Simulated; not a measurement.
Problem. Predict a relaxed structure of W(NEt)Br4 (C2H5Br4NW), charge 0, singlet, at r2SCAN-D4/def2-SVP.

Solution. 
```xyz
13

W     1.719   -0.833    0.391
N     0.236   -0.352   -0.317
C    -1.010    0.100   -0.827
C    -1.660    1.120    0.103
H    -0.827    0.529   -1.830
H    -1.657   -0.786   -0.966
H    -2.623    1.440   -0.320
H    -1.839    0.683    1.096
H    -1.016    2.003    0.223
Br    2.668   -2.384   -1.302
Br    1.029   -2.840    1.689
Br    1.705    0.421    2.538
Br    3.278    0.900   -0.479
```
The metal has 5 neighbours: N 1.71 Å, Br 2.48 Å, Br 2.49 Å, Br 2.49 Å, Br 2.49 Å. This is one stationary point.

In the def2 sets W takes a core potential; there is no spin–orbit coupling.

The r2SCAN-D4/def2-SVP relaxation behind this (13 atoms in its input) took 37 s of wall time on one NVIDIA H100 GPU, with 2 threads of AMD EPYC 7R13. The host and GPU were shared, and the program was a development build.
